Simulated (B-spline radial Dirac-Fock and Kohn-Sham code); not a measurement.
**Fm³⁹⁺: scattering cross sections and density moments**

System: the Fm³⁹⁺ ion, [Kr] 4d10 4f14 5s1.

These are calculated numbers from an atomic code on a B-spline grid; the model is Dirac-Fock orbitals of the configuration average with a finite nucleus.

| Property | Result |
| --- | --- |
| Sum of ⟨r⟩ | 12.71 bohr |
| Sum of ⟨r²⟩ | 3.890 bohr² |
| Sum of ⟨1/r⟩ | 869.24 per bohr |
| Langevin diamagnetic susceptibility | -3.08 × 10⁻⁶ cm³/mol |
| Lamb shielding (α²/3)Σ⟨1/r⟩ | 15430 ppm |

Coherent scattering is the Thomson cross section weighted by f₀², without anomalous dispersion; incoherent scattering is Klein-Nishina weighted by S. The Lamb formula is the non-relativistic shielding expression. Electron correlation is left out. A dash stands where the photon energy is too low for the impulse approximation behind that column.

| hν (keV) | coherent (b) | incoherent (b) | incoherent per electron (b) |
| --- | --- | --- | --- |
| 2 | 2445 | – | – |
| 8.0478 | 2060 | 2.485 | 0.0407 |
| 10 | 1884 | 3.501 | 0.0574 |
| 17.4793 | 1256 | 7.411 | 0.121 |
| 100 | 115.0 | 21.65 | 0.355 |
| 200 | 35.40 | 21.29 | 0.349 |
| 500 | 6.739 | 16.74 | 0.274 |
| 1000 | 1.809 | 12.60 | 0.207 |

Incoherent scattering overtakes coherent scattering between 200 and 500 keV.
